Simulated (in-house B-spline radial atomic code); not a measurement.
Ionising the astatine ion At⁺ with different functionals

Computed with a B-spline radial code for spherical atoms: four-component Dirac-Coulomb Hamiltonian, Fermi nucleus of rms radius 5.53912 fm, spin-restricted, spherical fractional occupations for the functionals, and exact exchange of hybrids averaged over the configuration. The ionisation energy is the difference of two self-consistent energies, [Xe] 4f14 5d10 6s2 6p4 → [Xe] 4f14 5d10 6s2 6p3, without Breit or QED terms; ε is the level of the shell that loses the electron (mean over j). The electron is taken from both j subshells in proportion to 2j + 1, so the result is a j average, not the step between ground levels.

```csv
method,rung,ΔSCF (eV),-ε(6p) (eV)
BHandHLYP,global hybrid,18.88,16.97
B97-1,global hybrid,18.87,15.61
HSE06,range-separated hybrid,18.96,15.49
LC-wPBE,range-separated hybrid,19.02,18.61
```

Question: Among the functionals, which spreads more, the ΔSCF values or the orbital energies?

Answer: The orbital energies: ΔSCF values span about 0.14 eV and the orbital energies 3.12 eV; here energy differences depend much less on the functional than eigenvalues do.

Question: How do they compare with the NIST value?

Answer: NIST lists 17.88 eV ± 0.02 (semi-empirical, ground level to ground level). Errors run from +0.99 to +1.14 eV. The correlated functionals all miss on the same side by more than they spread, so the cause is common to them (Breit-QED terms, spin polarisation, the choice among j levels, multiplet and fine-structure energies, or a listed next ion that isn't the cheapest removal here) and closeness doesn't rank the functionals.

Cost: 4 timed runs behind this needed 3.9 to 24 s of wall time each, on one thread (processor not recorded).
